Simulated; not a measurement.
All-electron atom: Tl+ in [Kr] 4d10 4f14 5s2 5p5 5d10 6s2 6p1 (not the ground configuration). Calculated with a radial shooting solver on a logarithmic mesh with Libxc functionals: scalar-relativistic Kohn-Sham, PBEsol, spin-polarised, spherical densities, finite nucleus; open shells are filled with parallel spins first (spin-orbit coupling, left out, can overturn this in heavy ions); Fermi nuclear charge, rms radius 5.4759 fm.

X-ray form factor f0, the Fourier transform of the density (f0(0) = 80):

sin(theta)/lambda (1/angstrom)  f0 (electrons)
0.05                                    78.969
0.1                                     76.232
0.15                                    72.538
0.2                                     68.521
0.25                                    64.539
0.3                                     60.756
0.4                                     53.981
0.5                                     48.265
0.6                                     43.452
0.8                                     35.731
1                                       29.640
1.25                                    23.743
1.5                                     19.605
2                                       15.060

The run behind this took 0.58 s of wall time on one thread of Intel Xeon Platinum 8259CL. The host was shared, so the time is rough.
